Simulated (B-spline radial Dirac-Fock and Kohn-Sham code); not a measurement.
Np¹⁵⁺: scattering cross sections and density moments

System: Np¹⁵⁺, [Xe] 4f14 5d10.

Calculated with an atomic code on a B-spline grid, using configuration-average Dirac-Fock orbitals.

- Sum of ⟨r⟩: 27.79 bohr
- Sum of ⟨r²⟩: 16.76 bohr²
- Sum of ⟨1/r⟩: 792.37 per bohr
- Langevin diamagnetic susceptibility: -13.3 × 10⁻⁶ cm³/mol
- Lamb shielding (α²/3)Σ⟨1/r⟩: 14060 ppm

Coherent scattering is the Thomson cross section weighted by f₀², without anomalous dispersion; incoherent scattering is Klein-Nishina weighted by S. The Lamb formula is the non-relativistic shielding expression. Electron correlation is left out. A dash stands where the photon energy is too low for the approximation behind that column; near and below the binding energies the other columns are rough too.

```
hν (keV)  coherent (b)  incoherent (b)  incoherent per electron (b)
       1          4006               –                            –
  8.0478          2508           7.436                       0.0953
      10          2130           9.541                        0.122
 17.4793          1247           16.09                        0.206
      30         632.1           22.56                        0.289
     200         30.48           28.56                        0.366
     500         5.679           21.78                        0.279
    1000         1.504           16.24                        0.208
```

Incoherent scattering overtakes coherent scattering between 200 and 500 keV.
